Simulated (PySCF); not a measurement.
# Dipole moment and polarisability of B(OMe2)F3

Species: B(OMe2)F3, C2H6BF3O.
Geometry (PBE0-D3(BJ)/def2-SVP, Å), atoms numbered from 1 in this order:
```xyz
13
C2H6BF3O angstrom
B      0.2664   -0.2970   -1.5246
O      0.1752   -0.3086    0.1654
C     -1.1350   -0.5040    0.6875
C      0.9197    0.7187    0.8107
H     -1.5790   -1.3239    0.1143
H     -1.7338    0.4121    0.5656
H     -1.0582   -0.7769    1.7494
H      0.4088    1.6877    0.6989
H      1.0334    0.4619    1.8733
H      1.8975    0.7490    0.3197
F      1.6009   -0.2586   -1.7379
F     -0.4050    0.8378   -1.8490
F     -0.3604   -1.4502   -1.8512
```

Level: CAM-B3LYP/def2-SVPD (PySCF), static field, nuclei fixed, core orbitals frozen in the response. The polarisability tensor in these axes (au):

```
x   46.87  2.59 -0.86
y    2.59 43.87  1.48
z   -0.86  1.48 48.15
```

**Question.** Diagonalise the tensor; give its mean and Δα, where Δα² is half the sum of the squared differences of the eigenvalues.

**Answer.** Principal values 41.91, 48.37 and 48.62 au; mean 46.30 au = 6.86 Å³ = 7.63 × 10⁻⁴⁰ C²·m²/J; Δα = 6.59 au (14 % of the mean).

**Question.** What is the dipole moment, and where does it point?

**Answer.** (-0.88, 0.98, 5.25) D, 5.41 D in size, pointing from the negative to the positive side. Measured along this direction, the outermost atoms are F13 and F11 at the negative end and H9 and H7 at the positive end.

**Question.** Refractivity n − 1 of an ideal gas of it at 298.15 K and 1 atm, from the electronic α?

**Answer.** N = p/kT = 2.4615 × 10¹⁹ cm⁻³, so n − 1 = 2π × N × 6.86 × 10⁻²⁴ cm³ = 1061 × 10⁻⁶ at long wavelengths.

**Question.** What depolarisation ratio follows for Rayleigh scattering of linearly polarised light, taking the static tensor?

**Answer.** ρ = 3Δα²/(45ᾱ² + 4Δα²) = 130.2/(96450 + 173.6) = 0.00135.

**Question.** Sum over states: ᾱ = Σ f/ω², ω in Eh. What share falls to these 10 lowest TDDFT singlets (eV, f)? 8.82, 0.0353; 9.44, 0.0250; 9.83, 0.0002; 10.35, 0.0474; 10.39, 0.0022; 10.49, 0.0172; 10.54, 0.0588; 10.65, 0.0001; 10.95, 0.0079; 11.06, 0.0935.

**Answer.** They add up to 2.01 au, 4.3 % of the 46.30 au; the largest single term is 0.57 au, from the state at 11.06 eV. Terms in order: 0.34, 0.21, 0.00, 0.33, 0.01, 0.12, 0.39, 0.00, 0.05, 0.57 au. Higher excitations give the rest. The strengths listed sum to 0.288.

Geometry: PBE0-D3(BJ)/def2-SVP; no solvent, vibrations or thermal averaging.

Time and hardware: the TDDFT CAM-B3LYP/def2-SVPD run behind this (13 atoms in its input) took 1.8 min on one thread of Intel Xeon at 2.5 GHz, with a peak memory of 0.94 GiB. The host was shared, so the time is rough.
